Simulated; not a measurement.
Ideal-gas functions of `Cl[BH][ZnH]` at 400 K and 1 bar, from a frequency run at PBE0-D4/def2-TZVP.

Molar mass 113.67 g/mol, point group Cs (symmetry number 1), electronic degeneracy 1, moments of inertia 13.357, 265.779, 279.136 u Å². Harmonic wavenumbers (cm⁻¹, unscaled): 133, 402, 412, 521, 668, 833, 1036, 1866, 2601.

Use S(trans) = R[1.5 ln M + 2.5 ln T − 1.1517]; rotational temperatures θ = 24.2544 K / I; S(rot) = R[ln(√π/σ · √(T³/θAθBθC)) + 1.5]; for each mode x = 1.438777 ν̃/T, S = R[x/(eˣ − 1) − ln(1 − e⁻ˣ)] and H = RT x/(eˣ − 1); 1 cm⁻¹ = 0.0119627 kJ/mol; R = 8.31446 J/(mol·K).

Question: By hand: the entropy, in J/(mol·K).

Answer: Translation 174.0. Rotation: θ = 1.8159, 0.0913, 0.0869 K, giving 109.6. Vibration, mode by mode: 14.52, 5.94, 5.77, 4.21, 2.78, 1.74, 0.97, 0.08, 0.01, in all 36.0. Electronic 0.0. Sum 319.6 J/(mol·K).

Question: By hand: H − E and G − E in kJ/mol, counted from the electronic energy.

Answer: Zero-point energy ½ × 8472 × 0.0119627 = 50.7; thermal vibration 8.3; translation, rotation and pV give 4 RT = 13.3. H − E = 72.3 kJ/mol, and G − E = 72.3 − 400 × 319.6/1000 = -55.5 kJ/mol.

Vibration gives 11 % of the entropy, 14.5 J/(mol·K) of it from the mode under 150 cm⁻¹: soft modes count most, and the harmonic formula is weakest for them.

Wall-clock times of runs on this molecule (5 atoms): PBE0-D4/def2-TZVP relaxation, 13 s; PBE0-D4/def2-TZVP vibrational analysis, 56 s. They ran on 2 threads of Arm Neoverse V1. The hosts were shared, so the times are rough. The program was a development build.
